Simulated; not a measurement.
The numbers below are computed, except where a source is named.
Species: neutral actinium. Configuration: [Rn] 6d1 7s2.

Level of theory: scalar-relativistic Kohn-Sham, LDA (Slater exchange, Perdew-Wang correlation), spin-polarised, spherical densities, finite nucleus; open shells are filled with parallel spins first (spin-orbit coupling, left out, can overturn this in heavy ions); Fermi nuclear charge, rms radius 5.6697 fm (a radial shooting solver on a logarithmic mesh with Libxc functionals).

Energy parts (hartree):
part                       energy
total                 -25678.4627
kinetic                29766.4113
electron-nucleus      -64647.5008
Hartree                 9634.3397
exchange-correlation    -431.7130

Orbitals (lengths in bohr, moments of r in powers of bohr):
orbital  occ.  eigenvalue (hartree)      <r^2>   <1/r>       <r^4>
1s up       1             -3928.848  0.0002876   115.6   2.339e-07
1s down     1             -3928.848  0.0002876   115.6   2.339e-07
2s up       1             -725.4414   0.004316   27.23  0.00003254
2s down     1             -725.4410   0.004316   27.23  0.00003254
2p up       3             -609.8472   0.003793   23.15  0.00002866
2p down     3             -609.8469   0.003793   23.15  0.00002866
3s up       1             -180.9003    0.02765   10.06    0.001152
3s down     1             -180.9002    0.02765   10.06    0.001152
3p up       3             -148.5116    0.02928   8.905    0.001341
3p down     3             -148.5114    0.02928   8.905    0.001341
3d up       5             -118.8219    0.02432   8.295    0.001032
3d down     5             -118.8216    0.02432   8.295    0.001032
4s up       1             -44.91242     0.1289   4.379     0.02381
4s down     1             -44.91209     0.1289   4.379     0.02381
4p up       3             -34.31039     0.1494   3.883     0.03263
4p down     3             -34.31006     0.1494   3.883     0.03263
4d up       5             -23.11644     0.1641   3.506     0.04167
4d down     5             -23.11605     0.1641   3.506     0.04167
4f up       7             -11.06450     0.1688   3.154     0.05187
4f down     7             -11.06409     0.1688   3.154     0.05187
5s up       1              -9.64793     0.5697   1.946      0.4571
5s down     1              -9.64685     0.5697   1.946      0.4572
5p up       3              -6.43554     0.7267   1.682      0.7592
5p down     3              -6.43448     0.7267   1.682      0.7591
5d up       5              -2.94694      1.051   1.372       1.692
5d down     5              -2.94576      1.050   1.372       1.689
6s up       1              -1.50005      2.857  0.8198       11.77
6s down     1              -1.49464      2.845  0.8216       11.66
6p up       3              -0.74833      4.411  0.6516       29.36
6p down     3              -0.73873      4.380  0.6543       28.95
6d up       1              -0.09318      14.60  0.3680       402.5
6d down     0              -0.07983      15.35  0.3632       460.1
7s up       1              -0.15512      20.59  0.2930       645.5
7s down     1              -0.14336      21.36  0.2879       701.8
7p up       0              -0.04857      42.62  0.2028        2917
7p down     0              -0.04268      45.64  0.1956        3389

The highest occupied level is 6d up at -2.536 eV. Spin moment in Bohr magnetons: 1. The electron density at the nucleus is 5.286e+06 e/bohr^3 (large components only). The spin density at the nucleus is 0.101 e/bohr^3 (1s -0.005, 2s -0.141, 3s -0.015, 4s 0.071, 5s -0.082, 6s -5.143, 7s 5.415).

Time and hardware: the calculation behind this took 0.35 s of wall time on one thread (processor not recorded).
